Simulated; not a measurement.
CH₁₀BNSi₂ (`BN([SiH3])[SiH2]C`), one more setting.

```yaml
crystal:
  periodic: [false, false, false]
  atoms:
    - {symbol: B, position_ang: [1.130404, 1.442590, -0.095647]}
    - {symbol: N, position_ang: [0.696302, 0.109981, 0.156294]}
    - {symbol: Si, position_ang: [1.290401, -0.825111, 1.527173]}
    - {symbol: Si, position_ang: [-0.393868, -0.571954, -0.987763]}
    - {symbol: C, position_ang: [-2.133143, 0.180045, -0.804465]}
    - {symbol: H, position_ang: [0.771698, 2.063747, -0.986656]}
    - {symbol: H, position_ang: [1.904919, 1.907759, 0.698282]}
    - {symbol: H, position_ang: [2.095595, -1.935429, 1.003204]}
    - {symbol: H, position_ang: [2.193738, 0.009413, 2.398813]}
    - {symbol: H, position_ang: [0.121233, -1.373162, 2.240016]}
    - {symbol: H, position_ang: [0.089113, -0.440938, -2.375799]}
    - {symbol: H, position_ang: [-0.455452, -1.955222, -0.637865]}
    - {symbol: H, position_ang: [-2.488536, 0.090446, 0.239719]}
    - {symbol: H, position_ang: [-2.090331, 1.286217, -0.975808]}
    - {symbol: H, position_ang: [-2.847157, -0.257788, -1.457525]}
basis:
  gaussian: {orbitals: cc-pVTZ}
hamiltonian: {xc: {name: LC-wPBE}}
output: {forces: true}
```

```sh
$ dft run in.yaml --threads 2 --pin off --events-out ev --progress --plain --max-ram 22528MiB --backend cuda --devices 0, --max-vram 18GiB
```

It prints (some lines left out):

```
Functional definition: LC-wPBE
1701 factors; their error is unknown
593 factors; integrals over basis functions are off by at most 2.7e-5 eV
mean field evaluation 1: about -19112.4198 eV, gradient 5.4e1 eV
mean field evaluation 2: about -19113.3692 eV, gradient 4.9e1 eV
mean field evaluation 4: about -19118.1079 eV, gradient 2.6e0 eV
mean field evaluation 8: about -19118.1246 eV, gradient 7.7e-2 eV
mean field evaluation 16: about -19118.0618 eV, gradient 8.6e-5 eV
mean field -19118.06175269 eV, -702.5758107236 hartree, gradient 8.7e-5 eV, S^2 0.000000; 0 other end points of the search recorded, 0 dependent functions left out
reference -19118.06175270 eV, -702.5758107240 hartree; 28, 28 occupied and 270, 270 virtual orbitals, 1701 factors
Total energy: -19118.06175270 eV, -702.5758107240 hartree
Atom 0 at     1.130404     1.442590    -0.095647 Å, force     0.703117    -1.231462     1.880052 eV/Å
Atom 1 at     0.696302     0.109981     0.156294 Å, force     0.791728     1.177316     0.246006 eV/Å
Atom 2 at     1.290401    -0.825111     1.527173 Å, force     0.270337     0.497180    -0.235953 eV/Å
Atom 3 at    -0.393868    -0.571954    -0.987763 Å, force    -1.514859     0.719173    -0.347969 eV/Å
Atom 4 at    -2.133143     0.180045    -0.804465 Å, force     1.201845     1.310544     1.082539 eV/Å
Atom 5 at     0.771698     2.063747    -0.986656 Å, force    -0.560632     0.588146    -1.203781 eV/Å
Atom 6 at     1.904919     1.907759     0.698282 Å, force    -0.044659     0.156305    -0.167323 eV/Å
Atom 7 at     2.095595    -1.935429     1.003204 Å, force     0.122800    -0.322849    -0.044245 eV/Å
Atom 8 at     2.193738     0.009413     2.398813 Å, force    -0.469175    -0.164097    -0.229316 eV/Å
Atom 9 at     0.121233    -1.373162     2.240016 Å, force    -0.053909    -0.025443     0.223898 eV/Å
Atom 10 at     0.089113    -0.440938    -2.375799 Å, force     0.119763     0.098386    -0.115850 eV/Å
Atom 11 at    -0.455452    -1.955222    -0.637865 Å, force    -0.084925    -1.303081     0.148506 eV/Å
Atom 12 at    -2.488536     0.090446     0.239719 Å, force     0.191293    -0.222050    -0.482355 eV/Å
Atom 13 at    -2.090331     1.286217    -0.975808 Å, force    -0.030296    -0.909148    -0.124370 eV/Å
Atom 14 at    -2.847157    -0.257788    -1.457525 Å, force    -0.642429    -0.368921    -0.629839 eV/Å
Dipole moment:    -0.155260    -0.069694     0.030512 e Å
```

It took 3 s on 2 threads of an AMD EPYC 7R13 on a shared host and a share of an NVIDIA H100 80 GB, with 0.9 GiB of host memory at the peak.
